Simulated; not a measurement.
The numbers below are computed, except where a source is named.
Problem. No III, configuration [Rn] 5f14. Level of theory: scalar-relativistic Kohn-Sham, PBE, spin-polarised, spherical densities, point nucleus; hard spherical wall at 6 bohr (a radial shooting solver on a logarithmic mesh with Libxc functionals). Some entries of the table are withheld. Estimate them.

orbital,occ.,eigenvalue (eV),<r> (bohr)
1s,2,(1),0.01157
2s,2,-29329.95,0.04856
2p,6,-23268.31,0.04692
3s,2,-7646.875,(2)
3p,6,-6005.316,0.1329
3d,10,(3),(4)
4s,2,-2068.101,0.2698
4p,6,-1535.384,0.2959
4d,10,(5),0.3057
4f,14,-633.9764,0.2945
5s,2,-488.9046,0.5447
5p,6,-317.4172,0.6213
5d,10,(6),0.7162
6s,2,-79.2374,1.203
6p,6,-40.7377,1.551
5f,14,-20.9062,1.047
7s,0,-15.7986,2.967
6d,0,-12.6902,2.493
7p,0,-8.4455,3.451

Solution. 
(1) 1s eigenvalue (eV): -150490.5
(2) 3s <r> (bohr): 0.1258
(3) 3d eigenvalue (eV): -4821.826
(4) 3d <r> (bohr): 0.1216
(5) 4d eigenvalue (eV): -1084.282
(6) 5d eigenvalue (eV): -161.6084

Timing: the calculation behind this needed 0.46 s of wall time on one thread (processor not recorded).
